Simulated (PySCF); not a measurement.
Zero-point energy (kcal/mol) of eight silicon and germanium compounds: PBE-D3(BJ) beside B3LYP-D3(BJ), computed with PySCF for isolated molecules in the bases named; differences from unrounded values. The eight are the first of their class met in an unordered collection, after screening for sound electronic states; none was chosen by its value. Each level has its own optimised geometry.

| molecule | basis | B3LYP-D3(BJ) | PBE-D3(BJ) | difference |
|---|---|---|---|---|
| silene (CH4Si), SMILES C=[SiH2] | def2-TZVP | 25.13 | 24.35 | -0.78 |
| CH₅FOSi, SMILES C[Si@H](O)F | def2-SVP | 39.16 | 38.16 | -0.99 |
| Si(F)2(Et)(NH2) (C2H7F2NSi), SMILES CC[Si](N)(F)F | def2-SVP | 61.17 | 59.70 | -1.47 |
| C₂H₇FSi₂, SMILES C(/[SiH3])=C/[SiH2]F | def2-SVP | 48.72 | 47.16 | -1.55 |
| C₂H₆ClFSi₂, SMILES F[C@H]1C[SiH2][Si@H]1Cl | def2-SVP | 46.84 | 45.41 | -1.44 |
| C3H8GeO, SMILES C/C=C/[O][GeH3] | def2-SVP | 61.10 | 59.40 | -1.70 |
| FH6NOSi2, SMILES O[Si@H](F)N[SiH3] | def2-SVP | 42.63 | 41.33 | -1.30 |
| Si(F)(Me)(Et)(OH) (C3H9FOSi), SMILES CC[Si](C)(O)F | def2-SVP | 74.84 | 72.99 | -1.84 |

PBE-D3(BJ) lies below B3LYP-D3(BJ) in 8 and above it in 0 of the eight; the mean signed difference is -1.38 and the largest -1.84 kcal/mol.
